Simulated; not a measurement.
def2 core potentials replace the inner electrons of Sb.

# Ga11Sb11H28 rod of 4 cages (charge 0, multiplicity 1)

Level of theory: PBE-D3(BJ)/def2-SVP run with an electronic-structure code.

```json
{
  "HOMO": "-5.29 eV",
  "dipole_moment": "18.65 D",
  "LUMO": "-2.98 eV",
  "HOMO–LUMO gap": "2.30 eV",
  "vertical ionisation energy (Delta-SCF)": "6.73 eV",
  "vertical electron affinity (Delta-SCF)": "1.63 eV",
  "total_energy": "-23827.4855 Ha"
}
```

```xyz
50

Ga     0.6827    -2.4380    -0.9158
Sb    -0.8923    -3.8891     0.6596
Sb    -0.7765    -0.7765    -2.3555
Sb     2.2509    -0.7802     0.6196
Ga    -2.4234    -5.6469    -0.8028
Ga    -2.3470    -2.3470    -3.9668
Ga    -2.4919    -2.4919     2.2361
Ga    -2.4380     0.6827    -0.9158
Ga     0.6739     0.6739    -4.0713
Ga     0.7596     0.7596     2.1552
Ga     3.8485     0.7056    -0.9035
Sb    -3.7600    -3.7600    -2.1672
Sb    -3.8891    -0.8923     0.6596
Sb    -0.8039    -0.8039     3.6173
Sb    -0.7802     2.2509     0.6196
Sb     2.2121     2.2121    -2.3430
Ga    -5.6469    -2.4234    -0.8028
Ga     0.7056     3.8485    -0.9035
Sb     2.3254     2.3254     3.7008
Sb     5.2248     2.3305     0.8142
Ga     4.0287     4.0287     2.5016
Sb     2.3305     5.2248     0.8142
H      1.7682    -3.2930    -1.6885
H      0.1689    -4.6800     1.7651
H      3.2911    -1.5515     1.7634
H     -1.3714    -6.3865    -1.7221
H     -3.3309    -6.3602     0.2778
H     -1.3131    -3.2908    -4.7042
H     -3.2908    -1.3131    -4.7042
H     -3.2502    -3.2502     3.3975
H     -3.2930     1.7682    -1.6885
H      1.7747    -0.2146    -4.7734
H     -0.2146     1.7747    -4.7734
H      4.9826    -0.0805    -1.6722
H     -4.7482    -4.7482    -3.1763
H     -4.6800     0.1689     1.7651
H     -1.5416     0.2651     4.7490
H      0.2651    -1.5416     4.7490
H     -1.5515     3.2911     1.7634
H      3.3087     3.3087    -3.1040
H     -6.3865    -1.3714    -1.7221
H     -6.3602    -3.3309     0.2778
H     -0.0805     4.9826    -1.6722
H      1.3996     3.2134     4.8435
H      3.2134     1.3996     4.8435
H      6.3748     1.4776     1.7664
H      6.3673     3.3119    -0.0149
H      4.9158     4.9158     3.4530
H      1.4776     6.3748     1.7664
H      3.3119     6.3673    -0.0149
```
Charge 0, spin multiplicity 1.
